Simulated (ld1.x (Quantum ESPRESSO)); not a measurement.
# Scattering properties, TM semilocal potential for Mn

* Element: Mn
* Generator: ld1.x (Quantum ESPRESSO) 7.5
* Type: norm-conserving Troullier–Martins (semilocal form)
* Functional: PBE
* Relativity: scalar-relativistic
* Frozen core: [Ne]
* Valence charge: 15
* Reference configuration: 3s2 3p6 3d5 4s1.75 4p0 (charge +0.25)
* Partial waves: 3s (bound): rc 1.15 bohr; 3d (bound): rc 1.65 bohr; 3p (bound): rc 0.80 bohr
* Local potential: the p channel
* Core correction: none

Occupied shells without a wave of their own: 4s. They enter only through the test configuration that unscreens the potential.

The phase is arctan(r·u′/u) with u = r·R(r), unwrapped; energies in Ry, scanned from -8 to 5 Ry. A pole is an energy at which the radial function vanishes at the test radius. The pseudo phase is shifted by a multiple of π to meet the all-electron one at the reference energy, and phase errors are pseudo minus all-electron; the curves can meet again beyond the range given. Levels narrower than the energy grid can be missing from the lists of poles.

```csv
channel,radius (bohr),reference energy (Ry),"poles, all-electron","poles, pseudo",unbroken range about the reference energy with phases within 0.05 rad,phase error 1 Ry above the reference energy (rad)
s,1.80,-6.45,-6.23,-6.23,below -0.6,-0.001
p,1.80,-4.15,-3.80,-3.80,the whole range,-0.000
d,1.80,-0.64,0.11,0.15,below 1.7,+0.017
```

The potential misses its own reference levels by up to 0.3 eV.

Phases in the s channel:

```
E (Ry)  all-electron  pseudo
 -8.00         1.297   1.296
 -7.76         1.278   1.277
 -7.52         1.251   1.250
 -7.28         1.206   1.205
 -7.04         1.114   1.113
 -6.80         0.798   0.795
 -6.56        -0.923  -0.924
 -6.32        -1.506  -1.507
 -6.08        -1.634  -1.634
 -5.84        -1.690  -1.690
 -5.60        -1.723  -1.724
 -5.36        -1.746  -1.747
 -5.12        -1.764  -1.765
 -4.88        -1.780  -1.781
 -4.64        -1.793  -1.795
 -4.40        -1.806  -1.808
 -4.16        -1.819  -1.821
 -3.92        -1.831  -1.834
 -3.68        -1.844  -1.847
 -3.44        -1.858  -1.861
 -3.20        -1.872  -1.876
 -2.96        -1.887  -1.892
 -2.72        -1.903  -1.909
 -2.48        -1.921  -1.929
 -2.24        -1.940  -1.950
 -2.00        -1.962  -1.974
 -1.76        -1.987  -2.002
 -1.52        -2.016  -2.034
 -1.28        -2.049  -2.071
 -1.04        -2.087  -2.116
 -0.80        -2.133  -2.171
 -0.56        -2.188  -2.238
 -0.32        -2.255  -2.322
 -0.08        -2.338  -2.430
  0.16        -2.443  -2.568
  0.40        -2.576  -2.747
  0.64        -2.743  -2.967
  0.88        -2.946  -3.220
  1.12        -3.177  -3.478
  1.36        -3.416  -3.710
  1.60        -3.638  -3.901
  1.84        -3.826  -4.052
  2.08        -3.979  -4.168
  2.32        -4.099  -4.259
  2.56        -4.195  -4.331
  2.80        -4.271  -4.389
  3.04        -4.333  -4.437
  3.28        -4.384  -4.477
  3.52        -4.427  -4.511
  3.76        -4.463  -4.540
  4.00        -4.493  -4.565
  4.24        -4.520  -4.588
  4.48        -4.544  -4.608
  4.72        -4.564  -4.626
  4.96        -4.583  -4.643
```

Cost: the calculation behind this took 2.4 s (wall time) on one thread (processor not recorded).
